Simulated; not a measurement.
One change: `BN(C)C` becomes `C[N](C)[InH2]`.

PBE0-D4/def2-TZVP geometries, multiplicity 1.

Elements past krypton have def2 core potentials.

```json
{"property": "HOMO–LUMO gap (ωB97M-V/def2-TZVPP) / eV", "`BN(C)C`": "11.64"}
{"property": "LUMO energy (PBE/def2-TZVPP) / eV", "`BN(C)C`": "-0.76"}
{"property": "HOMO energy (ωB97M-V/def2-TZVPP) / eV", "`BN(C)C`": "-9.75"}
{"property": "LUMO energy (PBE0/def2-TZVPP) / eV", "`BN(C)C`": "0.17"}
{"property": "HOMO–LUMO gap (PBE0/def2-TZVPP) / eV", "`BN(C)C`": "7.60"}
{"property": "HOMO–LUMO gap (B3LYP/def2-TZVPP) / eV", "`BN(C)C`": "7.15"}
```

Task: Give the same properties after the change, and the shifts. (Estimate.)

Result: the program gave:
```json
{"property": "HOMO–LUMO gap (ωB97M-V/def2-TZVPP) / eV", "`C[N](C)[InH2]`": "8.33", "shift": "-3.31"}
{"property": "LUMO energy (PBE/def2-TZVPP) / eV", "`C[N](C)[InH2]`": "-1.87", "shift": "-1.11"}
{"property": "HOMO energy (ωB97M-V/def2-TZVPP) / eV", "`C[N](C)[InH2]`": "-8.19", "shift": "1.56"}
{"property": "LUMO energy (PBE0/def2-TZVPP) / eV", "`C[N](C)[InH2]`": "-1.21", "shift": "-1.38"}
{"property": "HOMO–LUMO gap (PBE0/def2-TZVPP) / eV", "`C[N](C)[InH2]`": "4.74", "shift": "-2.86"}
{"property": "HOMO–LUMO gap (B3LYP/def2-TZVPP) / eV", "`C[N](C)[InH2]`": "4.32", "shift": "-2.83"}
```

With PBE0 the HOMO rises by 1.50 eV and the LUMO falls by 1.38 eV, so the gap narrows by about 2.88 eV. PBE moves the HOMO by 1.39 eV and ωB97M-V by 1.56 eV.

B3LYP here is the variant with VWN-RPA as its local correlation; programs differ in this.

Positive LUMOs are unbound, so they and the gaps depend on the basis.

Wall times of runs on species here (12 atoms): PBE0-D4/def2-TZVPP single point (2 runs), 2.5 to 6 s each; B97M-V/def2-TZVPP single point (2 runs), 8 to 20 s each; wB97M-V/def2-TZVPP single point (2 runs), 10 to 23 s each; PBE0-D4/def2-TZVP relaxation (2 runs), 21 to 36 s each; PBE0-D4/def2-TZVP vibrational analysis (2 runs), 2.3 to 5 min each. They ran on 2 to 4 threads (processor not recorded). The program was a development build.
